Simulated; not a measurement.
Reaction (substitution at a C–C bond): `C#CCBCC` + `NCN` → `C#CNCN` + `CBCC`

Calculated with an electronic-structure code (gas phase, PBE0-D4/def2-TZVP geometries, no zero-point term in ΔE). CCSD(T)/CBS adds triple-zeta CCSD(T) − MP2 to the extrapolated MP2 energy (def2 sets, frozen cores). DFT in def2-TZVPP. B3LYP here is the variant with VWN-RPA as its local correlation; programs differ in this. One conformer a species, not always the lowest.

```
             level  ΔE (kJ/mol)
         r2SCAN-D4         17.4
          B3LYP-D4         15.5
           ωB97X-V         18.3
            B2PLYP         18.2
               PBE         13.4
              PBE0         14.7
CCSD(T)/def2-TZVPP         26.9
SCS-MP2/def2-QZVPP         28.8
```

(1) What does CCSD(T)/CBS give? (Estimate.)

Largest T1 diagnostic among the species: 0.012.

Answers

(1) Computed: +28.0 kJ/mol. The listed levels differ from it by -10.6, -12.5, -9.7, -9.8, -14.6, -13.3, -1.1, 0.8 kJ/mol.

In def2-TZVPP, CCSD(T) changes the Hartree–Fock value by +13.1 kJ/mol (the triples alone add +1.4 kJ/mol) and MP2 changes it by +15.8 kJ/mol. The D4 term adds +4.0 kJ/mol with B3LYP and +2.3 kJ/mol with PBE0; it sums over pairs of atoms, weighted by their polarisabilities, and B3LYP, whose exchange is more repulsive, gets the larger term.

CCSD(T)/CBS has its own doubt, a few kJ/mol and more with outer-core shells, so smaller differences from it don't rank the levels.

Wall times of runs on species here (9 to 15 atoms): PBE0-D4/def2-TZVPP single point (4 runs), 1.9 to 16 s each; r2SCAN-D4/def2-TZVPP single point (4 runs), 3.6 to 16 s each; PBE0-D4/def2-TZVP relaxation (4 runs), 14 s to 3.4 min each; CCSD(T)/def2-TZVPP single point (4 runs), 33 s to 20 min each. They ran on 2 to 4 threads of various Arm Neoverse and Intel Xeon processors (where recorded). Some hosts were shared, so the times are rough. The program was a development build.
